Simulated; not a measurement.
Reaction: SnH2Cl2 (SMILES [Cl][SnH2][Cl]) → SnHCl2 (SMILES [Cl][SnH][Cl], doublet) + H (doublet) (the H-Sn bond breaks)
Each species at its own B3LYP-D3(BJ)/def2-TZVP minimum.

Wanted: bond dissociation energy (electronic), in kJ/mol. Open shells are spin-unrestricted; no spin-orbit coupling. Correlated methods leave the cores frozen (noble-gas shells, and filled d and f shells in the p block). Past Kr the def2 sets carry scalar-relativistic core potentials. CBS(X,Y): correlation extrapolated as X^-3, Hartree-Fock from the larger set. A bracket is a step between two methods taken in the basis named. For partners of very few electrons the exact lower level stands in for a higher one. Spin-orbit terms, left out, reach several kcal/mol for Br and I, and more for heavier atoms.

CCSD(T)/CBS(def2-TZVPP,def2-QZVPP) + [CCSDT(Q) - CCSD(T)]/def2-SVP gives 321.8 kJ/mol.

**Question.** What does PBE/def2-TZVPD give here, and how do the other levels compare?

**Answer.** PBE gives 287.9 kJ/mol, 33.9 kJ/mol below it. Differences of the others: r2SCAN/def2-TZVPD -23.9; B3LYP/def2-TZVPD -21.5; PBE0/def2-TZVPD -22.1; wB97M-V/def2-TZVPD -6.4; B2PLYP/def2-TZVPD -17.3; CCSD(T)/CBS(def2-TZVPP,def2-QZVPP) 0.6 kJ/mol.
